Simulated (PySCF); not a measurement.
Checking a proposed structure

A compound C$_{8}$H$_{14}$OSi gives the data below (simulated from a calculation) and was assigned the structure `CC#C[SiH2]OC/C=C/CC`.

13C{1H} NMR (computed): δ 162.8 (CH), 134.5 (CH), 72.1 (CH2, 2C), 37.2 (CH2), 18.5 (CH2, 2C), 8.7 (CH2).

1H NMR (400 MHz, computed): δ 7.02 (m, 1H), 6.08 (d, 1H), 4.59 (m, 2H), 3.42 (m, 2H), 2.66 (m, 2H), 1.31 (m, 2H), 0.83 (m, 2H), 0.44 (m, 2H).

PySCF 2.14.0 with density-fitted response routines calculation with structure optimised with GFN2-xTB and GIAO PBE0/pcSseg-1 shieldings; rapidly exchanging positions averaged, non-relativistic Hamiltonian, one computed conformer, in vacuum.

References, each an isolated molecule treated in the same way: 1H and 13C vs TMS.

**Question.** Compare with the shifts computed for the proposed structure, pairing carbons in order of shift.

**Answer.** Atoms are numbered as in `[CH3:1][C:2]#[C:3][SiH2:4][O:5][CH2:6]/[CH:7]=[CH:8]/[CH2:9][CH3:10]`. Hydrogens are named by the atom that carries them.

```json
{"atom": "C8", "computed for proposal": "142.5", "given list": "162.8", "difference": "-20.3"}
{"atom": "C7", "computed for proposal": "137.5", "given list": "134.5", "difference": "+3.0"}
{"atom": "C2", "computed for proposal": "113.0", "given list": "72.1", "difference": "+40.9"}
{"atom": "C3", "computed for proposal": "84.6", "given list": "72.1", "difference": "+12.5"}
{"atom": "C6", "computed for proposal": "69.1", "given list": "37.2", "difference": "+31.9"}
{"atom": "C9", "computed for proposal": "32.0", "given list": "18.5", "difference": "+13.5"}
{"atom": "C10", "computed for proposal": "17.3", "given list": "18.5", "difference": "-1.2"}
{"atom": "C1", "computed for proposal": "5.9", "given list": "8.7", "difference": "-2.8"}
```

The rms difference is 20.8 ppm and the largest +40.9 ppm at C2 (alkyne carbon). The proposal also would give 8 carbon signals, not 6. The carbon types in order of shift don't match either: CH, CH, C, C, CH2, CH2, CH3, CH3 for the proposal against CH, CH, CH2, CH2, CH2, CH2, CH2, CH2 in the data. The proposal doesn't fit.

**Question.** Which isomer fits?

**Answer.** `C1=C[Si]2(CC1)CCOCC2`.

1. Carbon types of the structure: 2 × CH, 6 × CH2, which accounts for all hydrogens.
2. δC 162.8, 134.5: alkene CH; the olefinic region.
3. δC 72.1: sp3 CH2 bonded to O; the inductive effect lowers its shielding.
4. δH 7.02, 6.08: hydrogen on an alkene CH; a vinylic proton, deshielded by the sp2 carbon and the C=C anisotropy.
5. δH 4.59, 3.42: hydrogen on an sp3 CH2 bonded to O; its carbon carries O, hence the downfield position.

Other isomers checked: C#C[Si@]1(C)C[C@@H](COC)C1 (rms 26.6 ppm).

This is the structure that produced the data.

Shifts are as computed. Against solution values, carbons near 30 ppm lie about +3 ppm off and those near 130 ppm about +5 ppm. Of 1309 compounds with measured shifts, 239 miss one by over three times the rms of a fit or turn the order of signals round; such compounds aren't used in these exercises. Multiplicities follow the n + 1 count of equivalent neighbours, as no J values were calculated; m marks all less simple cases, F and P coupling included.

Run times: 3 timed runs behind this (PBE0/pcSseg-1 NMR shielding; inputs of 24 atoms) needed 1.8 to 3.2 min of wall time each, on one thread of various Arm Neoverse and Intel Xeon processors. The hosts were shared with other jobs, which can slow a run.
